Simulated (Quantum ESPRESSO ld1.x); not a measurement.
The numbers below are computed, except where a source is named.
All-electron atom: Fm28+ in [Xe] 4f14 5d4 (the NIST ground configuration). Code: ld1.x of Quantum ESPRESSO 7.5. Model: Dirac Kohn-Sham, PBEsol, spin-unpolarised, spherical densities, point nucleus; open shells are shared between the two j in proportion to 2j + 1.

Unscreened Slater integrals over Kohn-Sham orbitals (hartree). Large and small components are both included. Empty in this configuration: 6p1/2, 6p3/2, 6s1/2.

| integral | value |
|---|---|
| F0(6p3/2,6p3/2) | 0.85827 |
| F2(6p3/2,6p3/2) | 0.46245 |
| F0(6p3/2,6p1/2) | 0.89098 |
| G2(6p3/2,6p1/2) | 0.44159 |
| F0(6p3/2,6s1/2) | 0.90185 |
| G1(6p3/2,6s1/2) | 0.54397 |
| F0(6p3/2,5d5/2) | 1.0018 |
| F2(6p3/2,5d5/2) | 0.40453 |
| G1(6p3/2,5d5/2) | 0.10843 |
| G3(6p3/2,5d5/2) | 0.11407 |
| F0(6p3/2,5d3/2) | 1.0078 |
| F2(6p3/2,5d3/2) | 0.39853 |
| G1(6p3/2,5d3/2) | 0.10442 |
| G3(6p3/2,5d3/2) | 0.11013 |
| F0(6p1/2,6p1/2) | 0.93102 |
| F0(6p1/2,6s1/2) | 0.94438 |
| G1(6p1/2,6s1/2) | 0.65070 |
| F0(6p1/2,5d5/2) | 1.0649 |
| G3(6p1/2,5d5/2) | 0.15557 |
| F0(6p1/2,5d3/2) | 1.0718 |
| G1(6p1/2,5d3/2) | 0.14759 |
| F0(6s1/2,6s1/2) | 0.95869 |
| F0(6s1/2,5d5/2) | 1.0876 |
| G2(6s1/2,5d5/2) | 0.18835 |
| F0(6s1/2,5d3/2) | 1.0948 |
| G2(6s1/2,5d3/2) | 0.17259 |
| F0(5d5/2,5d5/2) | 1.3627 |
| F2(5d5/2,5d5/2) | 0.72216 |
| F4(5d5/2,5d5/2) | 0.50040 |
| F0(5d5/2,5d3/2) | 1.3796 |
| F2(5d5/2,5d3/2) | 0.72990 |
| G2(5d5/2,5d3/2) | 0.72644 |
| G4(5d5/2,5d3/2) | 0.50353 |
| F0(5d3/2,5d3/2) | 1.3974 |
| F2(5d3/2,5d3/2) | 0.73975 |

Run time: the run behind this took 0.74 s (wall time) on one thread (processor not recorded).
